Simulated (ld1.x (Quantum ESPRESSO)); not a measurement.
**Logarithmic derivatives: Cm (Z = 96), PAW**

```json
{
  "Element": "Cm (Z = 96)",
  "Generator": "ld1.x (Quantum ESPRESSO) 7.5",
  "Type": "PAW",
  "Functional": "PBE",
  "Relativity": "scalar-relativistic",
  "Frozen core": "[Xe] 4f14 5d10",
  "Valence charge": "18",
  "Reference configuration": "5f7 6s2 6p6 6d1 7s2 7p0",
  "Partial waves": "6s (bound): rcut 1.75, rcutus 2.00 bohr; 7s (bound): rcut 1.75, rcutus 2.00 bohr; 6p (bound): rcut 2.20, rcutus 2.60 bohr; 7p (bound, empty): rcut 2.20, rcutus 2.60 bohr; 6d (bound): rcut 1.80, rcutus 2.35 bohr; 6d channel at 0.5 Ry: rcut 1.80, rcutus 2.35 bohr; 5f (bound): rcut 1.25, rcutus 1.60 bohr; 5f channel at 1.4 Ry: rcut 1.25, rcutus 1.60 bohr",
  "Local potential": "all-electron potential smoothed inside 1.80 bohr (lloc = -2)",
  "Core correction": "a·sin(br)/r model core inside 1.50 bohr",
  "Augmentation charge": "BESSEL, radius 1.40 bohr"
}
```

The phase is arctan(r·u′/u) with u = r·R(r), unwrapped; energies in Ry, scanned from -6 to 5 Ry. A pole is an energy at which the radial function vanishes at the test radius. The pseudo phase is shifted by a multiple of π to meet the all-electron one at the reference energy, and phase errors are pseudo minus all-electron; the curves can meet again beyond the range given. Levels narrower than the energy grid can be missing from the lists of poles.

```csv
channel,radius (bohr),reference energy (Ry),"poles, all-electron","poles, pseudo",unbroken range about the reference energy with phases within 0.05 rad,phase error 1 Ry above the reference energy (rad)
s,2.83,-0.33,"-4.06, 2.79","-4.06, 2.57",below 3.4,-0.005
p,2.83,-0.08,"-1.65, 4.89",-1.64,below 1.6,+0.006
d,2.83,-0.15,1.03,1.03,below 3.6,-0.000
f,2.83,-0.50,"-0.42, 4.36","-0.42, 4.37",the whole range,+0.000
```

Phases in the f channel:

```json
{"E (Ry)": "-6.00", "all-electron": "1.433", "pseudo": "1.433"}
{"E (Ry)": "-5.74", "all-electron": "1.430", "pseudo": "1.430"}
{"E (Ry)": "-5.48", "all-electron": "1.427", "pseudo": "1.427"}
{"E (Ry)": "-5.22", "all-electron": "1.424", "pseudo": "1.424"}
{"E (Ry)": "-4.96", "all-electron": "1.421", "pseudo": "1.421"}
{"E (Ry)": "-4.70", "all-electron": "1.417", "pseudo": "1.417"}
{"E (Ry)": "-4.44", "all-electron": "1.413", "pseudo": "1.413"}
{"E (Ry)": "-4.18", "all-electron": "1.409", "pseudo": "1.409"}
{"E (Ry)": "-3.92", "all-electron": "1.404", "pseudo": "1.404"}
{"E (Ry)": "-3.66", "all-electron": "1.399", "pseudo": "1.399"}
{"E (Ry)": "-3.40", "all-electron": "1.393", "pseudo": "1.393"}
{"E (Ry)": "-3.14", "all-electron": "1.387", "pseudo": "1.387"}
{"E (Ry)": "-2.88", "all-electron": "1.380", "pseudo": "1.380"}
{"E (Ry)": "-2.62", "all-electron": "1.371", "pseudo": "1.371"}
{"E (Ry)": "-2.36", "all-electron": "1.362", "pseudo": "1.362"}
{"E (Ry)": "-2.10", "all-electron": "1.351", "pseudo": "1.351"}
{"E (Ry)": "-1.84", "all-electron": "1.338", "pseudo": "1.338"}
{"E (Ry)": "-1.58", "all-electron": "1.321", "pseudo": "1.321"}
{"E (Ry)": "-1.32", "all-electron": "1.298", "pseudo": "1.298"}
{"E (Ry)": "-1.06", "all-electron": "1.260", "pseudo": "1.260"}
{"E (Ry)": "-0.80", "all-electron": "1.167", "pseudo": "1.167"}
{"E (Ry)": "-0.54", "all-electron": "-0.575", "pseudo": "-0.574"}
{"E (Ry)": "-0.28", "all-electron": "-1.719", "pseudo": "-1.719"}
{"E (Ry)": "-0.02", "all-electron": "-1.814", "pseudo": "-1.814"}
{"E (Ry)": "0.24", "all-electron": "-1.871", "pseudo": "-1.871"}
{"E (Ry)": "0.50", "all-electron": "-1.929", "pseudo": "-1.929"}
{"E (Ry)": "0.76", "all-electron": "-2.000", "pseudo": "-2.000"}
{"E (Ry)": "1.02", "all-electron": "-2.101", "pseudo": "-2.101"}
{"E (Ry)": "1.28", "all-electron": "-2.262", "pseudo": "-2.262"}
{"E (Ry)": "1.54", "all-electron": "-2.550", "pseudo": "-2.550"}
{"E (Ry)": "1.80", "all-electron": "-3.066", "pseudo": "-3.066"}
{"E (Ry)": "2.06", "all-electron": "-3.686", "pseudo": "-3.686"}
{"E (Ry)": "2.32", "all-electron": "-4.093", "pseudo": "-4.093"}
{"E (Ry)": "2.58", "all-electron": "-4.314", "pseudo": "-4.314"}
{"E (Ry)": "2.84", "all-electron": "-4.442", "pseudo": "-4.442"}
{"E (Ry)": "3.10", "all-electron": "-4.524", "pseudo": "-4.524"}
{"E (Ry)": "3.36", "all-electron": "-4.582", "pseudo": "-4.582"}
{"E (Ry)": "3.62", "all-electron": "-4.626", "pseudo": "-4.626"}
{"E (Ry)": "3.88", "all-electron": "-4.661", "pseudo": "-4.661"}
{"E (Ry)": "4.14", "all-electron": "-4.690", "pseudo": "-4.690"}
{"E (Ry)": "4.40", "all-electron": "-4.716", "pseudo": "-4.716"}
{"E (Ry)": "4.66", "all-electron": "-4.740", "pseudo": "-4.739"}
{"E (Ry)": "4.92", "all-electron": "-4.762", "pseudo": "-4.762"}
```

Cost: the calculation behind this took 3.8 s of wall time on one thread (processor not recorded).
